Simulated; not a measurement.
Reactions of BClH4OSi, SMILES `[SiH3]OBCl`.

Calculated with an electronic-structure code (gas phase, PBE0-D4/def2-TZVP geometries, no zero-point term in ΔE). CCSD(T)/CBS adds triple-zeta CCSD(T) − MP2 to the extrapolated MP2 energy (def2 sets, frozen cores). Small cases extrapolate CCSD(T) itself. Functionals use def2-TZVPP. B3LYP here is the variant with VWN-RPA as its local correlation; programs differ in this. No spin–orbit coupling; open shells (•) take unrestricted orbitals. For Se outer-core shells are correlated without core-valence functions, which leaves a few kJ/mol of doubt a bond. Scalar relativity is left out up to krypton. One conformer a species, not always the lowest.

```csv
reaction,B2PLYP (eV),B3LYP-D4 (eV),HF/CBS(def2) (eV),r2SCAN-D4 (eV),CCSD(T)/CBS(def2) (eV)
`[SiH3]OBCl` + `OCF` → `FCOBO[SiH3]` + HCl,-0.37,-0.37,-0.45,-0.33,-0.36
`[SiH3]OBCl` + `OC(O)[SiH3]` → `OC([SiH3])O[SiH3]` + `OBCl`,0.00,-0.01,0.06,-0.02,0.01
`[SiH3]OBCl` → `OBCl` + `[SiH2]`,3.29,3.28,3.32,3.49,3.36
`[SiH3]OBCl` + `CCNC` → `CCN(C)BCl` + `O[SiH3]`,-0.03,-0.05,0.18,-0.05,-0.09
`[SiH3]OBCl` + `O[SiH3]` → `[SiH3]OBO[SiH3]` + HCl,-0.46,-0.49,-0.57,-0.43,-0.46
`[SiH3]OBCl` + `F[C](F)F`• → `[SiH3]O[B]Cl`• + `FC(F)F`,-0.10,-0.06,-0.04,-0.09,-0.14
`[SiH3]OBCl` + `C=CF` → `C=C(F)BCl` + `O[SiH3]`,1.23,1.24,1.35,1.20,1.23
`[SiH3]OBCl` + `NB[SeH]` → `[SiH3]NB[SeH]` + `OBCl`,0.44,0.45,0.54,0.43,0.43
`[SiH3]OBCl` + `[SiH3]`• → `[SiH3]O[B]Cl`• + SiH₄,0.58,0.58,0.50,0.56,0.60
`[SiH3]OBCl` + `C[SeH]` → `C[Se]BCl` + `O[SiH3]`,0.67,0.70,0.91,0.62,0.61
```

Largest T1 diagnostic: 0.015, for `[SiH3]`•.

Extrapolated directly: `[SiH3]OBCl` → `OBCl` + `[SiH2]`.

Wall-clock times of runs on species here (2 to 15 atoms): PBE0-D4/def2-TZVPP single point (23 runs), 0.2 to 20 s each on 2 to 4 threads, plus one NVIDIA H100 GPU for one of the runs; PBE0-D4/def2-TZVP vibrational analysis (20 runs), 0.9 s to 3.2 min each on 2 to 4 threads. They ran on various AMD EPYC and Arm Neoverse processors (where recorded). Some hosts and some GPUs were shared with other jobs. The program was a development build.
